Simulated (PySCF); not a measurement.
Here is a job for PySCF.
```python
from pyscf import gto, scf, mp

mol = gto.Mole()
mol.atom = '''
    O     0.00320980    0.03712410    1.10077705
    C    -0.00470459    1.13278412    0.30613156
    C     0.00607725   -1.03890390    0.29073263
    C    -0.00668530    0.73246643   -0.98335742
    C     0.00019942   -0.67268721   -1.02298200
    H    -0.00805670    2.09460371    0.77436666
    H     0.01233026   -2.00397519    0.75783522
    H     0.00072736   -1.30957797   -1.88156691
'''
mol.basis = '3-21g'
mol.spin = 1
mol.verbose = 3
mol.build()

mf = scf.UHF(mol)
mf.kernel()

pt = mp.MP2(mf)
pt.kernel()
print('E(MP2) = %.10f' % pt.e_tot)
mf.analyze()
```

Q: What MP2 correlation energy does MP2/3-21G (PySCF) give?

A: -0.4317 Eh

Q: Predict the SCF-reference dipole moment from MP2/3-21G.

A: 0.79 D

Q: What number of basis functions does MP2/3-21G give?

A: 51

Q: Give the SCF-reference <S^2> at the level MP2/3-21G.

A: 1.081

These values belong to the state on which the SCF converged, which isn't shown to be the lowest.
